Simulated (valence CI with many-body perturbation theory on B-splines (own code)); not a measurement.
**Hyperfine factors and g values of Ac¹⁷⁺**

Computed by relativistic CI+MBPT: four valence electrons over a frozen Dirac-Fock core [Xe] 4f14, radial functions for each j: 7 s, 7 p, 8 d, 6 f, 4 g, 1 h, with the one-electron correlation potential Σ1, the two-electron term Σ2, the three-electron term Σ3, Breit, model QED; selected CI, second order for the rest, scaled by the run's own slope (own B-spline code, finite nucleus).

No measured spectrum was set against this ion. As an estimate, terms of the open shell hold to 2 to 4 % of their energy, and close levels can change places. Excitations out of the core, of the other parity, are not computed and may begin above about 68.6 eV (a cautious bound); beyond it only levels of the ground parity were kept, without lifetimes.

A/g_I is the dipole constant over the nuclear g factor μ/I (μ in nuclear magnetons, uniformly magnetised nucleus), B/Q the quadrupole constant per barn. Both hold the static response of the core; the bare values leave it out. Large factors of s and p1/2 electrons are usually good to 5 to 10 %; those of open d and f shells near neutrality can be off by tens of per cent, and small factors of p3/2, d and f electrons come from cancelling terms and can be off by a factor of two or in sign, in half-filled shells by more. B is blank for J = 1/2, where it vanishes, and for nearly pure S terms. Energies count from the lowest level. Levels with J = 0 are left out.

Levels are named by their leading jj configuration (3d3/2^4 stands for four electrons in 3d with j = 3/2), which in mixed levels can hold well under half, so a name can repeat and another be missing. Letters in brackets count levels of one name in rising energy.

```tsv
Level	E (cm⁻¹)	g	A/g_I (MHz)	A/g_I bare	B/Q (MHz/b)	B/Q bare
(5d3/2^3 5d5/2) J=1	47493	1.499	-2560	-704	1970	1730
(5d3/2^3 5d5/2) J=2	67287	1.292	1710	3040	4610	4100
(5d3/2^3 5d5/2) J=4	68437	1.094	4790	5390	-398	-621
(5d3/2^3 5d5/2) J=3	73807	1.190	3560	4570	3170	2730
(5d3/2^2 5d5/2^2) J=2 [a]	114520	1.166	1690	2140	4240	3870
(5d3/2^2 5d5/2^2) J=4 [a]	115420	1.160	3510	4300	-2860	-2730
(5d3/2^2 5d5/2^2) J=3 [a]	117710	1.128	3260	3780	969	866
(5d3/2^2 5d5/2^2) J=5	125820	1.084	4480	4950	5050	4460
(5d3/2^2 5d5/2^2) J=1	130030	1.147	4580	5490	495	390
(5d3/2^2 5d5/2^2) J=6	131700	1.085	4730	5250	6120	5380
(5d3/2^2 5d5/2^2) J=3 [b]	137970	1.106	4830	5520	1730	1540
(5d3/2^2 5d5/2^2) J=4 [b]	138360	1.034	5380	5680	-1800	-1540
(5d3/2^2 5d5/2^2) J=2 [b]	139700	1.101	4430	4990	2130	1890
(5d3/2^2 5d5/2^2) J=2 [c]	159290	1.004	6550	6890	-854	-834
(5d3/2^2 5d5/2^2) J=4 [c]	163690	1.226	2610	3660	8920	8040
(5d3/2^2 5d5/2^2) J=2 [d]	181830	1.204	3450	4520	-2320	-1990
(5d3/2 5d5/2^3) J=3 [a]	181870	1.163	2340	2910	991	1000
(5d3/2 5d5/2^3) J=4 [a]	182490	1.122	3290	3770	-3890	-3570
(5d3/2 5d5/2^3) J=1 [a]	189560	0.911	5770	5300	2180	1880
(5d3/2 5d5/2^3) J=5	191080	1.146	3570	4270	-3750	-3410
(5d3/2 5d5/2^3) J=6	193530	1.079	4480	4900	7740	7070
(5d3/2 5d5/2^3) J=2 [a]	203710	1.046	5240	5600	4720	4100
(5d3/2 5d5/2^3) J=3 [b]	206900	1.091	4340	4820	2390	2330
(5d3/2 5d5/2^3) J=1 [b]	227590	1.439	-1010	789	-3570	-3140
(5d3/2 5d5/2^3) J=3 [c]	227810	1.063	4930	5330	7700	6810
(5d3/2 5d5/2^3) J=4 [b]	231320	1.044	5100	5420	7550	6890
(5d3/2 5d5/2^3) J=2 [b]	235680	1.120	4180	4820	-8420	-7500
(5d5/2^4) J=4	258450	1.162	2890	3560	-6700	-5920
(5d5/2^4) J=2	276040	1.056	3780	3900	2870	2510
(5d3/2^3 6s) J=1	741510	0.282	-59100	-55800	-3080	-2810
(5d3/2^3 6s) J=2	747270	1.058	76100	71100	-6430	-5860
(5d3/2^2 5d5/2 6s) J=3 [a]	793020	1.232	44900	42600	-2950	-2780
(5d3/2^2 5d5/2 6s) J=2 [a]	795910	1.082	-13000	-11300	-300	-352
(5d3/2^2 5d5/2 6s) J=1 [a]	804950	1.685	12200	13300	1450	1250
(5d3/2^2 5d5/2 6s) J=2 [b]	806760	1.222	48100	45600	-4550	-4110
```

(1) Take the isotope of mass number 227, with I = 3/2, μ = 1.1 μN and Q = 1.74 b. What is the hyperfine structure of (5d3/2^3 5d5/2) J=4?

## Answers

(1) From the table A = 3510 MHz, B = -693 MHz. Shifts from the centre of gravity in MHz: F = 5/2: -26700, F = 7/2: -13900, F = 9/2: 2060, F = 11/2: 20900.

The calculation behind this took 5.2 min of wall time on one thread of Intel Xeon at 2.3 GHz. The host was shared with other jobs.
